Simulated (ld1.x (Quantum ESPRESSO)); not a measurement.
## Pseudopotential generation for P (Z = 15): PAW, BLYP, scalar-relativistic.

Input for ld1.x (Quantum ESPRESSO) 7.5:

```
&input
   title='P', zed=15., rel=1, dft='BLYP', iswitch=3,
   config='[Ne] 3s1.5 3p3.5 3d-2',
   nld=3, rlderiv=2.50, eminld=-3.0, emaxld=5.0, deld=0.02
 /
 &inputp
   pseudotype=3, lpaw=.true., tm=.true., lloc=-1, rcloc=1.40,
   nlcc=.true., new_core_ps=.true.,
   which_augfun='PSQ', rmatch_augfun_nc=.true.,
   file_pseudopw='P.UPF', file_wfcaegen='ae.wfc', file_wfcncgen='nc.wfc', file_beta='beta', file_chi='chi', file_wfcusgen='us.wfc'
 /
5
3S  1  0   1.50   0.00  1.40  1.75  0.0
3S  1  0   0.00   1.90  1.40  1.75  0.0
3P  2  1   3.50   0.00  1.85  2.30  0.0
3P  2  1   0.00   1.80  1.85  2.30  0.0
3D  3  2  -2.00  -0.05  1.20  1.60  0.0
 &test
   configts(1)='3s1.5 3p3.5'
 /
```

Command:

```bash
ld1.x < P.in > P.out
```

Resulting log (shortened: banner, matrices, multipoles, cross overlaps and the repeated all-electron block are left out):

```
Program LD1 v.7.5

     !!!!!!!!!!!!!!!!!!! WARNING !!!!!!!!!!!!!!!!!!!!!!!
     Message from routine ld1_readin:
     US requires at least two energies per channel 3D
     !!!!!!!!!!!!!!!!!!!!!!!!!!!!!!!!!!!!!!!!!!!!!!!!!!!
     --------------------------- All-electron run ----------------------------

     P
     scalar relativistic calculation

     atomic number is 15.00
     dft =BLYP   lsd =0 sic =0 latt =0  beta=0.20 tr2=1.0E-14
     Exchange-correlation= BLYP
                           (   1   3   1   3   0   0   0)
     mesh =1147 r(mesh) = 101.18493 a.u. xmin = -7.00 dx = 0.01250
     1 Ry =  13.60569312 eV, c = 137.03599908

     n l     nl                  e(Ry)          e(Ha)          e(eV)
     1 0     1S 1( 2.00)      -153.3412       -76.6706     -2086.3139
     2 0     2S 1( 2.00)       -12.8312        -6.4156      -174.5773
     2 1     2P 1( 6.00)        -9.2080        -4.6040      -125.2811
     3 0     3S 1( 1.50)        -1.0433        -0.5217       -14.1953
     3 1     3P 1( 3.50)        -0.4145        -0.2072        -5.6389

     final scf error:  5.6E-15 reached in  24 iterations

     Etot =    -683.841137 Ry,    -341.920568 Ha,   -9304.132654 eV

     Ekin =     686.038448 Ry,     343.019224 Ha,    9334.028589 eV
     Encl =   -1630.093226 Ry,    -815.046613 Ha,  -22178.548197 eV
     Eh   =     306.502610 Ry,     153.251305 Ha,    4170.180448 eV
     Exc  =     -46.288968 Ry,     -23.144484 Ha,    -629.793493 eV

     normalization and overlap integrals

     s(1S/1S) =  1.000000  <r> =   0.1036  <r2> =    0.0144  r(max) =   0.0675
     s(2S/2S) =  1.000000  <r> =   0.5202  <r2> =    0.3228  r(max) =   0.4187
     s(2P/2P) =  1.000000  <r> =   0.4854  <r2> =    0.2960  r(max) =   0.3515
     s(3S/3S) =  1.000000  <r> =   1.8792  <r2> =    4.1177  r(max) =   1.5557
     s(3P/3P) =  1.000000  <r> =   2.3532  <r2> =    6.6880  r(max) =   1.8075

     ------------------------ End of All-electron run ------------------------

     --------------------- Generating PAW atomic setup --------------------

      Generating local potential from pseudized AE potential:
      Matching radius rcloc =   1.4000

      Local pseudo, rcloc= 1.408 Estimated cut-off energy=    12.06 Ry

      Computing core charge for nlcc:

       r > 0.99 : true rho core
      Core charge pseudized with two Bessel functions
      Integrated core pseudo-charge :   4.49
      Wfc-us  3S rcutus= 1.763  Estimated cut-off energy=    14.86 Ry
      Wfc-us  3S rcutus= 1.763  Estimated cut-off energy=    22.96 Ry
      Wfc-us  3P rcutus= 2.321  Estimated cut-off energy=    14.41 Ry
      Wfc-us  3P rcutus= 2.321  Estimated cut-off energy=    26.62 Ry
      Wfc-us  3D rcutus= 1.595  Estimated cut-off energy=    41.48 Ry

     Required augmentation: PSQ   radius:    2.300000

     Q pseudized with Bessel functions
     Expected ecutrho=     242.7767 due to l1=  2   l2=  2

     Estimated PAW energy =  -55.174833 Ryd

     ------------------- End of pseudopotential generation -------------------

     Computing logarithmic derivative in   2.48611
     Computing logarithmic derivative in   2.48611
     Computing the partial wave expansion
     R is outside the sphere for l=    0 j= 0.00
     R is outside the sphere for l=    0 j= 0.00
     R is outside the sphere for l=    1 j= 0.00
     R is outside the sphere for l=    1 j= 0.00
     R is outside the sphere for l=    2 j= 0.00

     ---------------------- Testing the pseudopotential ----------------------

     P
     scalar relativistic calculation

     atomic number is 15.00   valence charge is  5.00
     dft = SLA  LYP  B88  BLYP   lsd =0 sic =0 latt =0  beta=0.20 tr2=1.0E-14
     mesh =1147 r(mesh) = 101.18493 xmin = -7.00 dx = 0.01250

     n l     nl             e AE (Ry)        e PS (Ry)    De AE-PS (Ry)
     1 0     3S   1( 1.50)       -1.04333       -1.04334        0.00000
     2 1     3P   1( 3.50)       -0.41445       -0.41445        0.00000

     eps = 3.4E-16  iter =  4

     Etot =    -683.841137 Ry,    -341.920568 Ha,   -9304.132654 eV
     Etotps =   -55.174842 Ry,     -27.587421 Ha,    -750.691965 eV

     Ekin =      17.022591 Ry,       8.511295 Ha,     231.604145 eV
     Encl =     -36.215589 Ry,     -18.107795 Ha,    -492.738190 eV
     Ehrt =      10.307123 Ry,       5.153561 Ha,     140.235550 eV
     Ecxc =     -46.288966 Ry,     -23.144483 Ha,    -629.793469 eV
     (Ecc =      -8.717169 Ry,      -4.358584 Ha,    -118.603121 eV)

     ---------------------- End of pseudopotential test ----------------------
```

Generation and configuration tests took about 1.4 s on one core of a shared server CPU.
